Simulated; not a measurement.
Q: These are the eigenvalues of the occupied orbitals of an atom or ion with whole-number occupations (hartree). Method: scalar-relativistic Kohn-Sham, B86b exchange with PBE correlation, spin-polarised, spherical densities, point nucleus; computed with a radial shooting solver on a logarithmic mesh with Libxc functionals.

| orbital | eigenvalue |
|---|---|
| 1s down | -6602.120 |
| 1s up | -6602.120 |
| 2s up | -1326.244 |
| 2s down | -1326.241 |
| 2p up | -1008.736 |
| 2p down | -1008.733 |
| 3s up | -352.3374 |
| 3s down | -352.3363 |
| 3p up | -267.4508 |
| 3p down | -267.4497 |
| 3d up | -214.2698 |
| 3d down | -214.2677 |
| 4s up | -98.87178 |
| 4s down | -98.86927 |
| 4p up | -71.44712 |
| 4p down | -71.44494 |
| 4d up | -51.19272 |
| 4d down | -51.19008 |
| 4f up | -31.95480 |
| 4f down | -31.95227 |
| 5s up | -24.76880 |
| 5s down | -24.76265 |
| 5p up | -15.75404 |
| 5p down | -15.74876 |
| 5d up | -8.49148 |
| 5d down | -8.48644 |
| 6s up | -4.16479 |
| 6s down | -4.14059 |
| 6p up | -1.87639 |
| 5f up | -1.83550 |
| 6p down | -1.82907 |
| 5f down | -1.82415 |
| 7s up | -0.32068 |
| 7s down | -0.27627 |
| 6d up | -0.24024 |
| 6d down | -0.18216 |

Which element is it, and in what charge state? The configuration may be excited. Open shells, if any, are filled with parallel spins first.

A: Z = 109, meitnerium, charge 0: Mt in [Rn] 5f14 6d7 7s2. The list shows which subshells hold electrons but not how many an open one holds; the 1s level, -6602.1 hartree, gives Z - s = 114.9 by -(Z - s)^2/2, which with screening and relativity narrows Z to a few neighbours, and the depths of the outer levels then fix element, charge and occupations together.

Timing: the run behind this took 0.49 s on one thread (processor not recorded).
